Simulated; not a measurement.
Calculated with an electronic-structure code (gas phase, PBE0-D4/def2-TZVP geometries, no zero-point term in ΔE). CCSD(T)/CBS adds triple-zeta CCSD(T) − MP2 to the extrapolated MP2 energy (def2 sets, frozen cores). This one scheme is used for every species. Functionals use def2-TZVPP. One conformer a species, not always the lowest.

Consider the ligand exchange at the Si–C bond: `C[SiH2]C=N` + `BN[SiH3]` → `BN([SiH3])[SiH2]C` + `C=N`.

CCSD(T)/CBS gives -59.9 kJ/mol.

Q: Another level gave -47.4 kJ/mol. Which?
A. BHLYP-D4/def2-TZVPP
B. revPBE/def2-TZVPP
C. ωB97X-V/def2-TZVPP
D. PBE-D4/def2-TZVPP

A: D. PBE-D4 -47.4, ωB97X-V -56.4, revPBE -37.8, BHLYP-D4 -63.6 kJ/mol.

Largest T1 diagnostic among the species: 0.012.

From r2SCAN to r2SCAN0 (25 % exact exchange), in def2-TZVPP and without D4, ΔE moves by −3.2 kJ/mol. Leaving LDA and LC-ωPBE aside and taking each functional with its dispersion term where it has one, the values spread over 16.2 kJ/mol, from BHLYP-D4 to PBE-D4. LDA lies −5.8 kJ/mol from PBE without D4.

CCSD(T)/CBS has its own doubt, a few kJ/mol and more with outer-core shells, so smaller differences from it don't rank the levels.

Wall times of runs on species here: PBE0-D4/def2-TZVP vibrational analysis (4 runs), 11 s to 3 min each. They ran on 2 to 4 threads of various AMD EPYC and Arm Neoverse processors (where recorded), plus one NVIDIA H100 GPU for one of the runs. Some shared hosts and GPUs; development build.
